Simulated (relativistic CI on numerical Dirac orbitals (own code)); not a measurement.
Line list: Electric-dipole lines, Cm LXXII

Calculated at this level of theory: Dirac-Coulomb-Breit CI, orbitals from a KLI potential per configuration, model QED (radiative potential, 1s self-energy scaled to tabulated hydrogen-like ionisation energies), unscaled Slater integrals (own radial code, finite nucleus).

Configuration list (outside the closed core [Ne]): 3s2.3p6.3d7, 3s2.3p5.3d8, 3s2.3p4.3d9, 3s.3p6.3d8, 3p6.3d9, 3s.3p5.3d9, 3s2.3p6.3d6.4s, 3s2.3p6.3d6.4p, 3s2.3p4.3d8.4s, 3s2.3p6.3d6.4d, 3s2.3p5.3d7.4s, 3s2.3p4.3d8.4p, 3s2.3p6.3d6.4f, 3s2.3p4.3d8.4d, 3s2.3p5.3d7.4p, 3s.3p5.3d8.4s, 3s2.3p6.3d5.4s2, 3s2.3p5.3d7.4d, 3s.3p5.3d8.4p, 3s2.3p6.3d5.4s.4p, 3s2.3p5.3d7.4f, 3s.3p6.3d7.4s, 3s.3p5.3d8.4d, 3s2.3p6.3d6.5s, 3s2.3p6.3d5.4s.4d, 3s2.3p5.3d6.4s2, 3p6.3d8.4s, 3s2.3p6.3d6.5p, 3s.3p6.3d7.4p, 3s2.3p6.3d6.5d, 3p6.3d8.4p, 3s2.3p6.3d6.5f, 3s.3p6.3d6.4s2, 3s2.3p5.3d7.5s. Levels of other configurations are missing.

```
λ vac (Å)                      Lower                          Upper   A (s⁻¹)        gf  Branching (%)
   3.1582     3s2.3p6.3d7 4F_9/2 [1]   3s2.3p5.3d7.4s 4F°_9/2 [261]  3.37e+13  5.03e-01           84.4
   3.1778     3s2.3p6.3d7 4F_9/2 [5]   3s2.3p5.3d7.4s 2G°_9/2 [390]  4.23e+13  6.41e-01           62.2
   3.1794    3s2.3p6.3d7 2H_11/2 [8]  3s2.3p5.3d7.4s 2H°_11/2 [399]  4.21e+13  7.65e-01           77.3
   3.1950     3s2.3p6.3d7 4F_9/2 [1]   3s2.3p5.3d7.4s 2G°_9/2 [244]  5.41e+13  8.28e-01           97.9
   3.1966     3s2.3p6.3d7 4P_5/2 [7]   3s2.3p5.3d7.4s 4D°_7/2 [381]  6.41e+13  7.86e-01           83.2
   3.1969    3s2.3p6.3d7 2H_11/2 [8]  3s2.3p5.3d7.4s 2I°_13/2 [382]  7.95e+13  1.71e+00           99.5
   3.2000     3s2.3p6.3d7 4F_9/2 [1]  3s2.3p5.3d7.4s 4G°_11/2 [240]  3.18e+13  5.86e-01           95.9
   3.2005     3s2.3p6.3d7 2D_5/2 [3]   3s2.3p5.3d7.4s 2F°_7/2 [253]  7.43e+13  9.13e-01           96.0
   3.2020     3s2.3p6.3d7 4F_7/2 [4]   3s2.3p5.3d7.4s 4G°_9/2 [366]  5.35e+13  8.23e-01           86.9
   3.2034     3s2.3p6.3d7 4F_9/2 [5]  3s2.3p5.3d7.4s 4G°_11/2 [367]  6.85e+13  1.27e+00           91.7
   3.2064     3s2.3p6.3d7 4F_9/2 [1]  3s2.3p5.3d7.4s 4G°_11/2 [239]  6.77e+13  1.25e+00           99.6
   3.2090     3s2.3p6.3d7 2P_3/2 [2]   3s2.3p5.3d7.4s 2D°_5/2 [245]  5.43e+13  5.03e-01           98.0
   3.3015     3s2.3p6.3d7 4F_9/2 [1]   3s2.3p6.3d6.4p 2F°_7/2 [206]  3.58e+13  4.68e-01           67.3
   3.3055     3s2.3p6.3d7 4F_9/2 [1]   3s2.3p6.3d6.4p 4F°_9/2 [204]  3.21e+13  5.25e-01           88.3
   3.3098    3s2.3p6.3d7 2H_11/2 [8]  3s2.3p6.3d6.4p 2H°_11/2 [298]  4.78e+13  9.43e-01           85.9
   3.4775     3s2.3p6.3d7 4F_7/2 [4]   3s2.3p6.3d6.4p 4G°_9/2 [222]  2.80e+13  5.07e-01           58.5
   3.4835     3s2.3p6.3d7 4F_9/2 [1]  3s2.3p6.3d6.4p 2H°_11/2 [164]  3.64e+13  7.94e-01           99.7
   3.4851     3s2.3p6.3d7 4F_9/2 [1]   3s2.3p6.3d6.4p 4F°_9/2 [163]  3.03e+13  5.51e-01           99.6
   3.4917    3s2.3p6.3d7 2H_11/2 [8]  3s2.3p6.3d6.4p 2H°_11/2 [223]  3.86e+13  8.46e-01           68.3
   3.4928     3s2.3p6.3d7 4F_9/2 [1]   3s2.3p6.3d6.4p 4D°_7/2 [158]  2.63e+13  3.85e-01           91.4
   7.1635    3s2.3p6.3d7 2H_9/2 [15]       3s2.3p5.3d8 2F°_7/2 [71]  3.02e+13  1.86e+00           56.0
   7.2105    3s2.3p6.3d7 2G_7/2 [17]       3s2.3p5.3d8 2D°_5/2 [70]  2.68e+13  1.25e+00           50.9
   7.2201   3s2.3p5.3d8 2G°_9/2 [40]        3s2.3p4.3d9 2F_7/2 [94]  3.63e+13  2.27e+00           57.7
   7.2217     3s2.3p6.3d7 4F_9/2 [5]       3s2.3p5.3d8 2G°_9/2 [61]  1.32e+13  1.03e+00           27.2
   7.2430     3s2.3p6.3d7 4F_7/2 [4]       3s2.3p5.3d8 4D°_7/2 [60]  1.24e+13  7.83e-01           28.0
   7.2452    3s2.3p6.3d7 2D_3/2 [20]       3s2.3p5.3d8 2D°_3/2 [79]  4.39e+13  1.38e+00           99.7
   7.2612  3s2.3p5.3d8 2H°_11/2 [35]        3s2.3p4.3d9 2G_9/2 [90]  4.23e+13  3.34e+00           70.5
   7.2689    3s2.3p6.3d7 2H_11/2 [8]       3s2.3p5.3d8 2G°_9/2 [61]  3.11e+13  2.47e+00           64.0
   7.2756    3s2.3p6.3d7 2F_7/2 [10]       3s2.3p5.3d8 2F°_5/2 [63]  2.52e+13  1.20e+00           52.9
   7.2759     3s2.3p6.3d7 4F_9/2 [5]       3s2.3p5.3d8 4D°_7/2 [60]  1.26e+13  7.98e-01           28.2
   7.3215     3s2.3p6.3d7 4P_5/2 [7]       3s2.3p5.3d8 4D°_7/2 [60]  1.50e+13  9.65e-01           33.7
   7.3369    3s2.3p6.3d7 2H_9/2 [15]       3s2.3p5.3d8 2H°_9/2 [69]  1.76e+13  1.42e+00           82.5
   7.8356    3s2.3p4.3d9 4F_9/2 [50]       3s.3p5.3d9 2F°_7/2 [111]  3.57e+13  2.63e+00           59.1
   7.9080  3s2.3p5.3d8 4G°_11/2 [19]         3s.3p6.3d8 4F_9/2 [73]  3.00e+13  2.81e+00           62.7
   7.9330   3s2.3p5.3d8 4G°_9/2 [29]         3s.3p6.3d8 4F_7/2 [81]  2.55e+13  1.92e+00           59.4
   15.765     3s2.3p6.3d7 4F_9/2 [1]       3s2.3p5.3d8 2F°_7/2 [25]  5.99e+12  1.79e+00           89.6
   15.887     3s2.3p6.3d7 4F_7/2 [4]       3s2.3p5.3d8 4D°_5/2 [37]  3.01e+12  6.84e-01           59.3
   15.951     3s2.3p6.3d7 4F_9/2 [5]       3s2.3p5.3d8 2G°_7/2 [38]  4.85e+12  1.48e+00           81.3
   16.044     3s2.3p6.3d7 2D_5/2 [3]       3s2.3p5.3d8 2P°_3/2 [28]  4.41e+12  6.81e-01           70.8
   16.095    3s2.3p6.3d7 2H_11/2 [8]       3s2.3p5.3d8 2G°_9/2 [40]  4.73e+12  1.84e+00           83.6
   16.108     3s2.3p6.3d7 4P_5/2 [7]       3s2.3p5.3d8 4S°_3/2 [39]  4.84e+12  7.54e-01           86.0
   16.172   3s2.3p5.3d8 2F°_7/2 [25]        3s2.3p4.3d9 2D_5/2 [54]  7.40e+12  1.74e+00           66.8
   16.323     3s2.3p6.3d7 2D_5/2 [3]       3s2.3p5.3d8 2D°_5/2 [27]  3.05e+12  7.30e-01           83.5
   16.452    3s2.3p6.3d7 2H_9/2 [15]       3s2.3p5.3d8 2G°_7/2 [45]  3.20e+12  1.04e+00           82.9
   16.553     3s2.3p6.3d7 4F_9/2 [1]       3s2.3p5.3d8 4F°_9/2 [23]  3.00e+12  1.23e+00           96.9
```

Terms are leading LS components. Brackets give the number of a level in order of energy, since labels repeat. The list gives strong lines, with weight on those to low levels, without lines whose two gauges differ by over a factor of 2.5, among the lowest 400 of 9870 levels, so that lines to higher ones, which can be the strongest, are missing. Levels whose partners in the same complex of configurations lie outside the list can be far off, and so can their lines. Rates are taken at the computed energies, electric ones in the length gauge.

At this charge energies of transitions that change n are usually good to better than 1 %, and those within a shell (Δn = 0) to a few per cent.

LS names give the leading component of a level, which can be under half, so a name can repeat, a term be missing and a line seem to break the LS rules.

Time and hardware: the run behind this took 19 s of wall time on one thread (processor not recorded).
